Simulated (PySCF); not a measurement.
**Finite-field polarisability of Ca²⁺ (calcium, charge +2)**

[Ar], closed-shell 1S. Computed with PySCF 2.14 in aug-cc-pwCVTZ-X2C with one added diffuse shell each of s, p, d, f type (10s9p7d4f, 100 functions), with scalar relativity by spin-free X2C-1e. Frozen: [Ne]. Energy changes in a uniform field (μhartree):

```tsv
axis	F (au)	HF	MP2	CCSD	CCSD(T)
x	0.0079	-100.807	-101.439	-101.394	-101.542
x	0.0158	-403.261	-405.793	-405.611	-406.207
```

Task: Derive α along x at CCSD(T) from the two fields.

Result: With ΔE = −αF²/2 − γF⁴/24, α = −(16 ΔE(F) − ΔE(2F))/(6F²) = 3.254 bohr³.

Task: And the mean polarisability at each level?

Result: HF 3.230, MP2 3.251, CCSD 3.249, CCSD(T) 3.254 bohr³.

The same two fields give the second hyperpolarisability, to two digits from the fit; its basis error is larger: HF 18, MP2 19, CCSD 19, CCSD(T) 19 au.
